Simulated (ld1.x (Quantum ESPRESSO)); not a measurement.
## Configuration tests for nickel (Ni) (PAW)

ld1.x (Quantum ESPRESSO) 7.5 input, shortened:

```
&input
   title='Ni', zed=28., rel=1, dft='REVPBE', iswitch=3,
   config='[Ar] 3d9 4s1 4p0'
 /
 &inputp
   pseudotype=3, lpaw=.true., tm=.true., lloc=-1, rcloc=1.35,
   nlcc=.true., new_core_ps=.true., rcore=0.60,
   which_augfun='BESSEL', rmatch_augfun=0.60
 /
6
3S  1  0   2.00   0.00  1.15  1.50  0.0
4S  2  0   1.00   0.00  1.15  1.50  0.0
3P  2  1   6.00   0.00  1.10  1.45  0.0
4P  3  1   0.00   0.00  1.10  1.45  0.0
3D  3  2   9.00   0.00  0.65  0.80  0.0
3D  3  2   0.00   0.80  0.65  0.80  0.0
 &test
   configts(1)='3s2 3p6 3d9 4s1 4p0'
 /
```

Energies are relative to the spin-unpolarised reference configuration 3s2 3p6 3d9 4s1 4p0; without spin polarisation the order of configurations can differ from experiment. Not all tests gave a result: test run stopped at test 4 of 7 (negative rho). The frozen-core shift is the all-electron ΔE with the core orbitals held at their reference shape minus the fully relaxed ΔE.

Its overlap operator is not positive definite in a basis up to 400 Ry (lowest eigenvalue s -0.21), so the file is unfit for use: the generalised eigenproblem breaks down once the basis is large enough, and its test numbers describe a broken file.

```csv
valence configuration,charge,ΔE all-electron (eV),error AE − PS (meV),frozen-core shift (meV)
3s2 3p6 3d8 4s2 4p0,0,1.612,+9.5,-3.0
3s2 3p6 3d8 4s1 4p0,+1,10.831,+2.3,-2.1
3s2 3p6 3d8 4s0 4p0,+2,28.012,-0.3,-0.4
```

A variational frozen-core shift is positive and of second order in the change. This column holds negative values, so the frozen-core run of ld1.x carries numerical noise or an error of first order here, and the column gives no more than the rough size of the effect.

The ghost test of this file was not conclusive.

Timing: the calculation behind this took 1.9 s (wall time) on one thread (processor not recorded).
